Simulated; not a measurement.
Reactions of CH$_{4}$F$_{2}$GeS (`C[S][GeH]([F])[F]`).

Program: an electronic-structure code. Geometries: PBE0-D4/def2-TZVP. ΔE: electronic, gas phase. CCSD(T)/CBS adds triple-zeta CCSD(T) − MP2 to the extrapolated MP2 energy (def2 sets, frozen cores). This one scheme is used for every species. DFT in def2-TZVPP. def2 core potentials past Kr. For Ge, Sn outer-core shells are correlated without core-valence functions, which leaves a few kJ/mol of doubt a bond. Scalar relativity is left out up to krypton. One conformer a species, not always the lowest.

```
                                                                           reaction  MP2/CBS(def2) (kJ/mol)  ωB97M-V (kJ/mol)
                    `C[S][GeH]([F])[F]` + `C=CCS` → `C=C[CH2][GeH]([F])[F]` + `CSS`                      20                20
`C[S][GeH]([F])[F]` + `CO[SiH](F)[SiH3]` → `C[O][GeH]([F])[F]` + `CS[SiH](F)[SiH3]`                      40                44
                            `C[S][GeH]([F])[F]` + HCl → `[F][GeH]([F])[Cl]` + CH₃SH                     -20               -25
          `C[S][GeH]([F])[F]` + `[NH2][SnH3]` → `C[S][GeH]([NH2])[F]` + `[F][SnH3]`                     -19               -18
                         `C[S][GeH]([F])[F]` + `C#N` → `N#[C][GeH]([F])[F]` + CH₃SH                      50                46
               `C[S][GeH]([F])[F]` + `O[SiH2]S` → `[OH][GeH]([F])[F]` + `CS[SiH2]S`                      33                36
```

Problem. Give the CCSD(T)/CBS values in the same order. (An estimate is asked.)

Solution. The program gave: 19, 42, -20, -20, 48, 35 kJ/mol.

Largest T1 diagnostic: 0.014, for `C#N`.

Wall times of runs on species here (2 to 12 atoms): PBE0-D4/def2-TZVPP single point (18 runs), 0.2 to 8 s each on 2 to 4 threads, plus one NVIDIA H100 GPU for one of the runs; PBE0-D4/def2-TZVP vibrational analysis (15 runs), 1.5 s to 3.4 min each on 2 to 4 threads, plus one NVIDIA H100 GPU for one of the runs. They ran on various AMD EPYC, Arm Neoverse and Intel Xeon processors (where recorded). Some hosts and some GPUs were shared, so the times are rough. The program was a development build.
